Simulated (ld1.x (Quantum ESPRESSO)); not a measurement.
**Logarithmic derivatives: aluminium (Al), RRKJ**

ld1.x (Quantum ESPRESSO) 7.5 input, shortened:

```
&input
   title='Al', zed=13., rel=0, dft='PBE', iswitch=3,
   config='[Ne] 3s2 3p0 3d-2'
 /
 &inputp
   pseudotype=2, tm=.false., rho0=0.001, lloc=-1, rcloc=0.60,
   nlcc=.false.
 /
3
3S  1  0   2.00   0.00  2.15  2.15  0.0
3P  2  1   0.00   0.00  0.70  0.70  0.0
3D  3  2  -2.00  -0.10  2.30  2.30  0.0
 &test
   configts(1)='3s2 3p0'
 /
```

The phase is arctan(r·u′/u) with u = r·R(r), unwrapped; energies in Ry, scanned from -3 to 5 Ry. A pole is an energy at which the radial function vanishes at the test radius. The pseudo phase is shifted by a multiple of π to meet the all-electron one at the reference energy, and phase errors are pseudo minus all-electron; the curves can meet again beyond the range given. Levels narrower than the energy grid can be missing from the lists of poles.

Problem. For each channel, where are the poles, and over which energies does the pseudopotential scatter like the atom?

Solution.

| channel | radius (bohr) | reference energy (Ry) | poles, all-electron | poles, pseudo | unbroken range about the reference energy with phases within 0.05 rad | phase error 1 Ry above the reference energy (rad) |
| --- | --- | --- | --- | --- | --- | --- |
| s | 2.50 | -1.09 | 0.41 | 0.38 | below 2.4 | -0.003 |
| p | 2.50 | -0.67 | 1.22 | 1.22 | the whole range | +0.000 |
| d | 2.50 | -0.10 | 1.95 | 1.46, 2.06 | below 1.4 | +0.004 |

Note: ghost states, extra bound levels that the all-electron valence spectrum of the same l lacks: s at -164.0 eV, p at -77.7 eV. A true bound ghost makes a file unfit for plane-wave use. The 3p radius (0.70 bohr) lies inside the outermost node of the all-electron wave (0.81 bohr), which a nodeless pseudo-wave cannot match soundly.

Phases in the s channel:

```json
{"E (Ry)": "-3.00", "all-electron": "1.226", "pseudo": "1.225"}
{"E (Ry)": "-2.52", "all-electron": "1.144", "pseudo": "1.143"}
{"E (Ry)": "-2.04", "all-electron": "0.978", "pseudo": "0.977"}
{"E (Ry)": "-1.56", "all-electron": "0.505", "pseudo": "0.504"}
{"E (Ry)": "-1.08", "all-electron": "-0.673", "pseudo": "-0.674"}
{"E (Ry)": "-0.60", "all-electron": "-1.263", "pseudo": "-1.264"}
{"E (Ry)": "-0.12", "all-electron": "-1.462", "pseudo": "-1.465"}
{"E (Ry)": "0.36", "all-electron": "-1.563", "pseudo": "-1.567"}
{"E (Ry)": "0.84", "all-electron": "-1.632", "pseudo": "-1.639"}
{"E (Ry)": "1.32", "all-electron": "-1.690", "pseudo": "-1.702"}
{"E (Ry)": "1.80", "all-electron": "-1.752", "pseudo": "-1.772"}
{"E (Ry)": "2.28", "all-electron": "-1.829", "pseudo": "-1.872"}
{"E (Ry)": "2.76", "all-electron": "-1.950", "pseudo": "-2.057"}
{"E (Ry)": "3.24", "all-electron": "-2.193", "pseudo": "-2.561"}
{"E (Ry)": "3.72", "all-electron": "-2.839", "pseudo": "-3.702"}
{"E (Ry)": "4.20", "all-electron": "-3.828", "pseudo": "-4.266"}
{"E (Ry)": "4.68", "all-electron": "-4.263", "pseudo": "-4.462"}
```

The calculation behind this took 5 s of wall time on one thread (processor not recorded).
